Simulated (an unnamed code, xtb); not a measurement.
One start relaxed at several levels (xtb for GFN2-xTB, else the unnamed code in def2-TZVP with def2 ECPs; the unnamed code runs restricted): HfCl3(OH), start shape: trigonal monopyramidal, O at the apex.

```xyz
6

Hf    -0.2723    -0.4530    -0.6892
O      0.4581     1.0951     0.9404
H      0.6311     0.7169     1.8166
Cl    -0.4157     1.5455    -2.5236
Cl    -2.4345    -1.0469     0.8441
Cl     2.0333    -1.8575    -0.3882
```
Charge 0, spin multiplicity 1.

The start has about Cs symmetry, which a relaxation tends to keep; saddle points are then followed down their imaginary modes, and whether a run stops on one can hang on numerical noise. Bonds are judged by distance (1.2 times the sum of covalent radii, 1.32 for bridging hydrogen, 1.5 where pieces are held stiffly; atoms across a flat four-ring of two O, N, S or halogen bridges, and doubly bridged s-block atoms, are not joined).

```json
[
 {"level": "GFN2-xTB", "first stationary point": "first-order saddle, 51i cm⁻¹", "lowering from it (kcal/mol)": "0.1", "final structure": "same bonds, four-coordinate with largest angles of 118° and 118°", "point group": "Cs", "Cl–Hf bonds (Å)": "2.243 to 2.250", "Hf–O bonds (Å)": "1.834", "O–H bonds (Å)": "0.962", "lowest mode (cm⁻¹)": "33", "rough cost (core-s, shared machine)": "-"},
 {"level": "PBE", "first stationary point": "minimum", "lowering from it (kcal/mol)": "0.0", "final structure": "same bonds, tetrahedral", "point group": "C3v", "Cl–Hf bonds (Å)": "2.349", "Hf–O bonds (Å)": "1.896", "O–H bonds (Å)": "0.963", "lowest mode (cm⁻¹)": "94", "rough cost (core-s, shared machine)": "200"},
 {"level": "PBE0", "first stationary point": "minimum", "lowering from it (kcal/mol)": "0.0", "final structure": "same bonds, tetrahedral", "point group": "C3v", "Cl–Hf bonds (Å)": "2.338", "Hf–O bonds (Å)": "1.882", "O–H bonds (Å)": "0.953", "lowest mode (cm⁻¹)": "97", "rough cost (core-s, shared machine)": "400"}
]
```

Spin–orbit coupling is left out, which matters for heavy atoms.
